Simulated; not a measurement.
One change: `[CH3][Al]([NH2])[AlH2]` becomes `[CH3][Al]([OH])[AlH2]`.

PBE0-D4/def2-TZVP geometries, multiplicity 1. Each molecule was computed in one conformer, which needn't be the lowest.

| property | `[CH3][Al]([NH2])[AlH2]` |
| --- | --- |
| zero-point energy (PBE0-D4/def2-TZVP) / kJ/mol | 195.7 |
| HOMO–LUMO gap (ωB97M-V/def2-TZVPP) / eV | 7.96 |
| HOMO energy (PBE/def2-TZVPP) / eV | -5.57 |
| HOMO energy (B3LYP/def2-TZVPP) / eV | -6.43 |
| size of the dipole moment (ωB97M-V/def2-TZVPP) / D | 1.54 |
| LUMO energy (B3LYP/def2-TZVPP) / eV | -2.38 |

Give the same properties after the change, and the shifts. (Best estimate.)

The calculation gave: 
```tsv
property	`[CH3][Al]([OH])[AlH2]`	shift
zero-point energy (PBE0-D4/def2-TZVP) / kJ/mol	163.6	-32.1
HOMO–LUMO gap (ωB97M-V/def2-TZVPP) / eV	8.08	0.12
HOMO energy (PBE/def2-TZVPP) / eV	-5.61	-0.04
HOMO energy (B3LYP/def2-TZVPP) / eV	-6.48	-0.05
size of the dipole moment (ωB97M-V/def2-TZVPP) / D	0.31	-1.23
LUMO energy (B3LYP/def2-TZVPP) / eV	-2.29	0.09
```

With PBE0 the HOMO falls by 0.05 eV and the LUMO rises by 0.11 eV, so the gap widens by about 0.16 eV. PBE moves the HOMO by -0.04 eV and ωB97M-V by -0.06 eV. The zero-point energy changes by -32.1 kJ/mol with -3 modes. Dipoles are sizes alone; their direction can turn.

B3LYP here is the variant with VWN-RPA as its local correlation; programs differ in this.

Wall-clock times of runs on species here (10 to 11 atoms): PBE0-D4/def2-TZVPP single point (2 runs), 3.5 to 3.9 s each; B97M-V/def2-TZVPP single point (2 runs), 11 to 13 s each; PBE0-D4/def2-TZVP relaxation (2 runs), 41 s to 3.6 min each; PBE0-D4/def2-TZVP vibrational analysis (2 runs), 2.6 min each. They ran on 2 threads of Arm Neoverse V1 or Arm Neoverse V2. The hosts were shared, and the program was a development build.
